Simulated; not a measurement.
The numbers below are computed, except where a source is named.
Si12+, 2 electrons, occupied as 1s1 2s1 (not the ground configuration).

Level of theory: non-relativistic Kohn-Sham, PBE, spin-polarised, spherical densities, point nucleus; open shells are filled with parallel spins first (a radial shooting solver on a logarithmic mesh with Libxc functionals).

Energy parts (hartree):
total: -119.87733
kinetic: 119.86242
electron-nucleus: -242.31845
Hartree: 8.19872
exchange-correlation: -5.62002

Orbitals (lengths in bohr, moments of r in powers of bohr; <r^-3> diverges for s and p1/2):
orbital	occ.	eigenvalue (hartree)	<r^-3>	<r^2>	<1/r>	<r>
1s up	1	-92.04203	-	0.01548	13.97	0.1076
2s up	1	-21.18708	-	0.2316	3.340	0.4455

The highest occupied level is 2s up at -576.53 eV. Virial ratio -V/T = 2.00012. The electron density at the nucleus is 972.3 e/bohr^3. Summed over all electrons, <r^2> = 0.2471 bohr^2, which gives a Langevin (diamagnetic) susceptibility term of -0.196 x 10^-6 cm^3/mol. The spin density at the nucleus is 972.3 e/bohr^3 (1s 873.0, 2s 99.2), a Fermi contact field of 5.1e+04 T.

The run behind this needed 0.03 s of wall time on one thread (processor not recorded).
